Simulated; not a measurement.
Reactions of CH₇BSn (`B[CH2][SnH3]`).

Gas-phase electronic energies from the program, PBE0-D4/def2-TZVP geometries. CBS: MP2 limit from def2 TZ/QZ plus the TZ coupled-cluster correction, frozen cores. This one scheme is used for every species. Double bonds are as drawn, so ΔE can hold a change between cis and trans. DFT in def2-TZVPP. Elements past krypton have def2 core potentials. For Ga, Ge, I, Sn outer-core shells are correlated without core-valence functions, which leaves a few kJ/mol of doubt a bond. Scalar relativity is left out up to krypton. One conformer a species, not always the lowest.

```json
{"reaction": "`B[CH2][SnH3]` + `C#CC(C)OC` → `C#C[CH](C)[SnH3]` + `BCOC`", "CCSD(T)/CBS(def2) (kJ/mol)": "53"}
{"reaction": "`B[CH2][SnH3]` + `C=N` → `C=[N][SnH3]` + `BC`", "CCSD(T)/CBS(def2) (kJ/mol)": "26"}
{"reaction": "`B[CH2][SnH3]` + `C=C=O` → `BC=C=O` + `[CH3][SnH3]`", "CCSD(T)/CBS(def2) (kJ/mol)": "?"}
{"reaction": "`B[CH2][SnH3]` + `S[CH2][GeH3]` → `BS[CH2][GeH3]` + `[CH3][SnH3]`", "CCSD(T)/CBS(def2) (kJ/mol)": "?"}
{"reaction": "`B[CH2][SnH3]` + HCl → `[Cl][SnH3]` + `BC`", "CCSD(T)/CBS(def2) (kJ/mol)": "-73"}
{"reaction": "`B[CH2][SnH3]` + `C=C[O][AlH2]` → `C=C[O][AlH][SnH3]` + `BC`", "CCSD(T)/CBS(def2) (kJ/mol)": "-31"}
{"reaction": "`B[CH2][SnH3]` + `C/C=C(\\O)Cl` → `B[CH2][SnH2][Cl]` + `C/C=C/O`", "CCSD(T)/CBS(def2) (kJ/mol)": "-150"}
{"reaction": "`B[CH2][SnH3]` + `CCO` → `CC[O][SnH3]` + `BC`", "CCSD(T)/CBS(def2) (kJ/mol)": "-1"}
{"reaction": "`B[CH2][SnH3]` + `C=[CH][Ga]([Cl])[Cl]` → `ClB[CH2][SnH3]` + `C=[CH][GaH][Cl]`", "CCSD(T)/CBS(def2) (kJ/mol)": "25"}
{"reaction": "`B[CH2][SnH3]` + `CC(Cl)I` → `B[CH2][SnH2][CH3]` + `ClCI`", "CCSD(T)/CBS(def2) (kJ/mol)": "?"}
```

Problem. Fill in the missing values. (An estimate is asked.)

Solution. Computed: `B[CH2][SnH3]` + `C=C=O` → `BC=C=O` + `[CH3][SnH3]`: -50.5 kJ/mol; `B[CH2][SnH3]` + `S[CH2][GeH3]` → `BS[CH2][GeH3]` + `[CH3][SnH3]`: -72.6 kJ/mol; `B[CH2][SnH3]` + `CC(Cl)I` → `B[CH2][SnH2][CH3]` + `ClCI`: -18.0 kJ/mol.

Largest T1 diagnostic: 0.017, for `BC=C=O`.

Wall times of runs on species here (2 to 14 atoms): PBE0-D4/def2-TZVPP single point (27 runs), 0.2 to 4.9 s each on 2 to 4 threads, plus one NVIDIA H100 GPU for 2 of the runs; PBE0-D4/def2-TZVP vibrational analysis (19 runs), 1.5 s to 4.6 min each on 2 to 4 threads. They ran on various AMD EPYC, Arm Neoverse and Intel Xeon processors (where recorded). Some hosts and some GPUs were shared with other jobs. The program was a development build.
